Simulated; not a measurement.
A set of 12 reactions (redistribution), with CCSD(T)/CBS values in kJ/mol:

```
                                                                                       reaction      ΔE
                          `ClB1CC1Cl` + `N[Si](F)(F)[SiH3]` → `FB1CC1Cl` + `N[Si](F)([SiH3])Cl`    15.1
                              `C=[CH][AlH][F]` + `Cl[SiH2]BBr` → `C=[CH][AlH][SiH2]Cl` + `FBBr`    35.9
`C[CH](C)[In]([NH2])[NH2]` + `C[N](C)[Mg][OH]` → `C[N](C)[In]([NH2])[NH2]` + `C[CH](C)[Mg][OH]`    51.5
                      `C[BH][AlH][AlH2]` + `C[CH2][AlH2]` → `C[BH][AlH2]` + `C[CH2][AlH][AlH2]`     5.7
         `[CH3][AlH][SnH2][SiH3]` + `C[SiH](O)CF` → `C[SiH]([SiH3])CF` + `[CH3][AlH][SnH2][OH]`   115.0
              `OC(=S)[SeH]` + `O[SiH]([SiH3])N[SiH3]` → `O[SiH]([SiH3])[SeH]` + `OC(=S)N[SiH3]`   -56.6
                                            `CS[SiH]` + `CC[SiH](O)O` → `CS[Si]O` + `CC[SiH2]O`    -5.8
                               `C[BH][AlH][AlH2]` + `CC[Te]C` → `CB[Te]C` + `C[CH2][AlH][AlH2]`  -127.7
               `C=C(F)[SiH2][SeH]` + `[OH][In]([F])[F]` → `[F][In]([F])[SeH]` + `C=C(F)[SiH2]O`  -122.2
                                            `PP` + `[SiH3][O][SbH2]` → `P[O][SbH2]` + `[SiH3]P`    90.0
                `[NH2][SnH]([OH])[CH]=O` + `C[SiH](O)I` → `O=[CH][SnH]([OH])[I]` + `C[SiH](N)O`   -83.3
                          `CS[SiH](O)F` + `F[SiH]([SiH3])S` → `CS[SiH](F)[SiH3]` + `O[SiH](F)S`    -0.1
```

Gas-phase electronic energies from the program, PBE0-D4/def2-TZVP geometries. CCSD(T)/CBS adds triple-zeta CCSD(T) − MP2 to the extrapolated MP2 energy (def2 sets, frozen cores). This one scheme is used for every species. DFT in def2-TZVPP. def2 core potentials past Kr. For Br, I, In, Mg, Sb, Se, Sn, Te outer-core shells are correlated without core-valence functions, which leaves a few kJ/mol of doubt a bond. Scalar relativity is left out up to krypton. Each species was taken in one conformer, which may not be the lowest.

**Question.** Give the mean, mean absolute and largest difference (level minus CCSD(T)/CBS, kJ/mol) for: PBE0-D4, ωB97X-V, ωB97M-V, B2PLYP, r2SCAN, PBE0, HF/def2-TZVPP, MP2/def2-TZVPP, SCS-MP2/def2-TZVPP, CCSD(T)/def2-TZVPP, SCS-MP2/def2-QZVPP, HF/CBS(def2), MP2/CBS(def2), CCSD/CBS(def2). (An estimate is asked.)

**Answer.** Computed: 
```
             level  mean  mean absolute  largest
           PBE0-D4  -3.5            3.9    -15.8
           ωB97X-V  -2.3            3.2     -7.4
           ωB97M-V  -1.9            2.7     -5.7
            B2PLYP  -0.9            1.8     -5.3
            r2SCAN  -1.7            3.2     -7.9
              PBE0  -3.4            4.1    -14.0
     HF/def2-TZVPP  -2.9            7.6    -24.2
    MP2/def2-TZVPP   1.2            3.5    -10.3
SCS-MP2/def2-TZVPP   1.2            2.6      7.3
CCSD(T)/def2-TZVPP   0.5            1.8     -4.9
SCS-MP2/def2-QZVPP   1.1            2.2      5.8
      HF/CBS(def2)  -2.6            7.3    -23.9
     MP2/CBS(def2)   0.7            2.9     -8.9
    CCSD/CBS(def2)  -0.1            1.7     -4.4
```

The largest T1 diagnostic in the set is 0.018, for `[OH][In]([F])[F]` (customary mark 0.02).

CCSD(T)/CBS is a level of theory with its own doubt, and the functionals carry their triple-zeta basis error, so these figures describe this set and don't rank the functionals.

Wall-clock times of runs on species here (4 to 17 atoms): PBE0-D4/def2-TZVPP single point (46 runs), 1 to 16 s each on 2 to 4 threads, plus one NVIDIA H100 GPU for 3 of the runs; B97M-V/def2-TZVPP single point (32 runs), 2.8 to 40 s each on 2 to 4 threads, plus one NVIDIA H100 GPU for 2 of the runs; wB97M-V/def2-TZVPP single point (46 runs), 3.6 to 42 s each on 2 to 4 threads, plus one NVIDIA H100 GPU for 3 of the runs; MP2/def2-QZVPP single point (41 runs), 4.8 to 98 s each on 2 to 4 threads, plus one NVIDIA H100 GPU for 3 of the runs; PBE0-D4/def2-TZVP relaxation (46 runs), 6 s to 2.6 min each on 2 to 4 threads, plus one NVIDIA H100 GPU for 3 of the runs; CCSD(T)/def2-TZVPP single point (46 runs), 3.9 s to 15 min each on 2 to 4 threads, plus one NVIDIA H100 GPU for 5 of the runs. They ran on various AMD EPYC, Arm Neoverse and Intel Xeon processors (where recorded). Some hosts and some GPUs were shared with other jobs. The program was a development build.
